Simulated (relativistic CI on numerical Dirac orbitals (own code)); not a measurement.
Inner-shell lines of Er³⁴⁺

These numbers are calculated, not measured: Dirac-Coulomb-Breit CI, orbitals from a KLI potential per configuration, model QED (radiative potential, 1s self-energy scaled to tabulated hydrogen-like ionisation energies), valence Slater integrals scaled by 0.85 (own radial code, finite nucleus).

CI space (outside the closed core [Ar]): 3d¹⁰4s²4p⁴, 3d⁹4s²4p⁵, 3d⁹4s²4p⁴4f, 3d⁹4s²4p⁴5p, 3d¹⁰4s4p⁵, 3d⁹4s4p⁵4f, 3d⁹4s4p⁵5p. Levels of other configurations are missing.

The table holds the strongest lines. The upper levels have an inner-shell vacancy. Auger decay, open to those above the ionisation limit, is not computed, and radiative decays to configurations outside the model are missing too. Absolute energies can be off by a few tenths of a per cent, and at this charge the scaling can make term splittings too narrow, so close lines can change order. LS names give the leading component, which can be well under half, for lower levels too. Brackets number the levels in order of energy.

| λ (Å) | Upper | Lower | A (s⁻¹) | gA (s⁻¹) |
| --- | --- | --- | --- | --- |
| 7.7119 | 3d⁹4s²4p⁴4f ³D°3 [81] | 3d¹⁰4s²4p⁴ ³P2 [1] | 4.88e+13 | 3.42e+14 |
| 7.70856 | 3d⁹4s4p⁵4f ³F2 [383] | 3d¹⁰4s4p⁵ ³P°1 [7] | 6.36e+13 | 3.18e+14 |
| 7.70818 | 3d⁹4s²4p⁴4f ³F°3 [215] | 3d¹⁰4s²4p⁴ ¹D2 [4] | 6.15e+13 | 4.31e+14 |
| 7.70274 | 3d⁹4s4p⁵4f ³F2 [492] | 3d¹⁰4s4p⁵ ¹P°1 [9] | 6.53e+13 | 3.27e+14 |
| 7.69959 | 3d⁹4s²4p⁴4f ³D°2 [217] | 3d¹⁰4s²4p⁴ ¹D2 [4] | 6.44e+13 | 3.22e+14 |
| 7.50299 | 3d⁹4s²4p⁴4f ³P°1 [146] | 3d¹⁰4s²4p⁴ ³P2 [1] | 2.07e+14 | 6.21e+14 |
| 7.50012 | 3d⁹4s²4p⁴4f ³D°3 [149] | 3d¹⁰4s²4p⁴ ³P2 [1] | 1.64e+14 | 1.15e+15 |
| 7.49982 | 3d⁹4s²4p⁴4f ¹F°3 [278] | 3d¹⁰4s²4p⁴ ¹D2 [4] | 2.02e+14 | 1.41e+15 |
| 7.49966 | 3d⁹4s²4p⁴4f ¹P°1 [190] | 3d¹⁰4s²4p⁴ ¹S0 [2] | 1.76e+14 | 5.27e+14 |
| 7.49909 | 3d⁹4s4p⁵4f ³P1 [439] | 3d¹⁰4s4p⁵ ³P°2 [6] | 1.66e+14 | 4.99e+14 |
| 7.49871 | 3d⁹4s²4p⁴4f ³P°2 [152] | 3d¹⁰4s²4p⁴ ³P2 [1] | 1.42e+14 | 7.09e+14 |
| 7.49719 | 3d⁹4s4p⁵4f ¹D2 [473] | 3d¹⁰4s4p⁵ ³P°1 [7] | 2.00e+14 | 1.00e+15 |
| 7.49694 | 3d⁹4s4p⁵4f ³P2 [442] | 3d¹⁰4s4p⁵ ³P°2 [6] | 1.04e+14 | 5.22e+14 |
| 7.49662 | 3d⁹4s4p⁵4f ³D3 [444] | 3d¹⁰4s4p⁵ ³P°2 [6] | 1.62e+14 | 1.13e+15 |
| 7.49491 | 3d⁹4s²4p⁴4f ³D°1 [275] | 3d¹⁰4s²4p⁴ ³P1 [3] | 1.74e+14 | 5.21e+14 |
| 7.4947 | 3d⁹4s4p⁵4f ¹P1 [476] | 3d¹⁰4s4p⁵ ³P°1 [7] | 1.87e+14 | 5.61e+14 |
| 7.49386 | 3d⁹4s²4p⁴4f ³D°2 [276] | 3d¹⁰4s²4p⁴ ³P1 [3] | 1.83e+14 | 9.17e+14 |
| 7.48963 | 3d⁹4s²4p⁴4f ³D°1 [385] | 3d¹⁰4s²4p⁴ ³P0 [5] | 2.10e+14 | 6.29e+14 |
| 7.48962 | 3d⁹4s²4p⁴4f ¹D°2 [280] | 3d¹⁰4s²4p⁴ ¹D2 [4] | 1.71e+14 | 8.53e+14 |
| 7.4889 | 3d⁹4s²4p⁴4f ¹P°1 [281] | 3d¹⁰4s²4p⁴ ¹D2 [4] | 1.65e+14 | 4.94e+14 |

Run time: the run behind this took 3.2 s of wall time on one thread (processor not recorded).
